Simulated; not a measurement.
Results of a calculation; reference values are marked as such.
Isoelectronic series with 5 electrons, each ion in its NIST ground configuration. Level of theory: scalar-relativistic Kohn-Sham, SCAN, spin-unpolarised, spherical densities, finite nucleus; meta-GGA in the generalised Kohn-Sham scheme; Fermi nuclear charge, rms radius of each element as measured or else 0.836 A^(1/3) + 0.57 fm (a radial shooting solver on a logarithmic mesh with Libxc functionals). Total energies (hartree) and orbital eigenvalues (hartree):

ion,configuration,E (hartree),2p,2s,1s
B,[He] 2s2 2p1,-24.61801,-0.12674,-0.36330,-6.75674
Sc16+,[He] 2s2 2p1,-562.15531,-38.37622,-40.62164,-192.0980
Cu24+,[He] 2s2 2p1,-1102.38316,-81.82071,-85.50724,-383.3907
Rb32+,[He] 2s2 2p1,-1830.88514,-141.7741,-147.6631,-642.9944
Rh40+,[He] 2s2 2p1,-2756.16753,-218.5944,-228.0179,-973.9443
I48+,[He] 2s2 2p1,-3889.73512,-312.7411,-327.8448,-1380.362
Pm56+,[He] 2s2 2p1,-5246.8559,-424.7790,-448.8541,-1867.736
Tm64+,[He] 2s2 2p1,-6847.6832,-555.3853,-593.3315,-2443.325
Ir72+,[He] 2s2 2p1,-8719.0185,-705.3574,-764.3587,-3116.799
At80+,[He] 2s2 2p1,-10897.0431,-875.6245,-966.1473,-3901.234
Np88+,[He] 2s2 2p1,-13430.9747,-1067.262,-1204.554,-4814.375
Md96+,[He] 2s2 2p1,-16391.0506,-1281.505,-1488.039,-5881.568
Mt104+,[He] 2s2 2p1,-19878.7722,-1519.771,-1829.122,-7139.271

Run times: 13 timed runs behind this took 0.04 to 2.6 s of wall time each (median 0.05 s), on one thread of Arm Neoverse V2. The hosts were shared with other jobs, which can slow a run.
